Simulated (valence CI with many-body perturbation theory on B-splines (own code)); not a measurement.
Hyperfine factors and g values of Cm57+

Calculated by valence CI with perturbative core correlation (CI+MBPT): three valence electrons over a frozen Dirac-Fock core [Kr], radial functions for each j: 7 s, 7 p, 8 d, 6 f, 4 g, 1 h, with the one-electron correlation potential Σ1, the two-electron term Σ2, the three-electron term Σ3, Breit, model QED; selected CI, second order for the rest, scaled by the run's own slope (own B-spline code, finite nucleus).

No measured spectrum was set against this ion. As an estimate, large intervals hold to a few tenths of a per cent, small ones and those within an open d or f shell to about a per cent. Excitations out of the core, of the other parity, are not computed and may begin above about 196 eV (a cautious bound); beyond it only levels of the ground parity were kept, without lifetimes.

A/g_I is the dipole constant over the nuclear g factor μ/I (μ in nuclear magnetons, uniformly magnetised nucleus), B/Q the quadrupole constant per barn. Both hold the static response of the core; the bare values leave it out. Large factors of s and p1/2 electrons are usually good to 5 to 10 %; those of open d and f shells near neutrality can be off by tens of per cent, and small factors of p3/2, d and f electrons come from cancelling terms and can be off by a factor of two or in sign, in half-filled shells by more. B is blank for J = 1/2, where it vanishes, and for nearly pure S terms. Energies count from the lowest level.

Levels are named by their leading jj configuration (3d3/2^4 stands for four electrons in 3d with j = 3/2), which in mixed levels can hold well under half, so a name can repeat and another be missing. Letters in brackets count levels of one name in rising energy.

```tsv
Level	E (cm⁻¹)	g	A/g_I (MHz)	A/g_I bare	B/Q (MHz/b)	B/Q bare
(4d3/2^3) J=3/2	0	0.753	82700	80800	-60200	-58500
(4d3/2^2 4d5/2) J=5/2 [a]	551780	1.060	45500	45600	-32600	-31800
(4d3/2^2 4d5/2) J=3/2	576420	1.154	35900	36500	-7790	-7510
(4d3/2^2 4d5/2) J=9/2	599560	1.024	52200	52100	63500	61100
(4d3/2^2 4d5/2) J=7/2	601440	1.030	50700	50500	26300	25300
(4d3/2^2 4d5/2) J=1/2	602220	1.777	-42200	-37600		
(4d3/2^2 4d5/2) J=5/2 [b]	711490	1.204	30200	31200	101000	97500
(4d3/2 4d5/2^2) J=7/2 [a]	1143200	1.138	34800	35400	-12400	-12200
(4d3/2 4d5/2^2) J=9/2	1168200	1.129	38100	38600	13500	12700
(4d3/2 4d5/2^2) J=3/2 [a]	1186800	1.096	43900	44200	-54500	-52600
(4d3/2 4d5/2^2) J=1/2	1201100	1.544	-21900	-18900		
(4d3/2 4d5/2^2) J=5/2 [a]	1202100	1.332	8310	10000	60300	58300
(4d3/2 4d5/2^2) J=11/2	1211200	1.082	43600	43800	116000	112000
(4d3/2 4d5/2^2) J=7/2 [b]	1248600	1.076	45500	45700	24000	23400
(4d3/2 4d5/2^2) J=5/2 [b]	1249900	1.073	47300	47500	-21500	-20800
(4d3/2 4d5/2^2) J=3/2 [b]	1342400	0.850	76100	74900	78200	75700
(4d5/2^3) J=9/2	1759600	1.175	29800	30500	4300	4170
(4d5/2^3) J=3/2	1817800	1.169	30100	30800	1580	1500
(4d5/2^3) J=5/2	1863200	1.176	29800	30600	4000	3880
```

The calculation behind this took 38 s of wall time on one thread of Intel Xeon at 2.3 GHz. The host was shared, so the time is rough.
